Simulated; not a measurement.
Bk XXIV, configuration [Kr] 4d10 4f14 5s2 5p5 5d6 6s1 (not the ground configuration). All-electron calculation, Dirac Kohn-Sham, PBE, spin-unpolarised, spherical densities, finite nucleus; open shells are shared between the two j in proportion to 2j + 1; Fermi nuclear charge, rms radius 5.82 fm (estimated from 0.836 A^(1/3) + 0.57 fm). Program: a radial shooting solver on a logarithmic mesh with Libxc functionals.

Normalised radial functions P(r) = r R(r) (large component), r in bohr:

r,5p3/2
0.0005925,0.0016
0.000784,0.0026
0.001037,0.0044
0.001373,0.0073
0.001816,0.0120
0.002403,0.0197
0.003179,0.0320
0.004207,0.0512
0.005566,0.0807
0.007364,0.1243
0.009744,0.1854
0.01289,0.2648
0.01706,0.3558
0.02257,0.4374
0.02986,0.4672
0.03951,0.3850
0.05228,0.1409
0.06917,-0.2394
0.09153,-0.5804
0.1211,-0.5821
0.1602,-0.0660
0.212,0.6678
0.2805,0.8748
0.3712,0.1178
0.4911,-1.0326
0.6498,-1.5144
0.8597,-1.0575
1.138,-0.3889
1.505,-0.0691
1.991,-0.0049
2.635,-0.0001
3.486,0.0000

5p3/2: eigenvalue -742.89 eV, 3 radial nodes at r = 0.0584, 0.164, 0.382 bohr, <r> = 0.658 bohr, 90 % of the charge inside 0.924 bohr.

Run time: the calculation behind this took 0.16 s of wall time on one thread (processor not recorded).
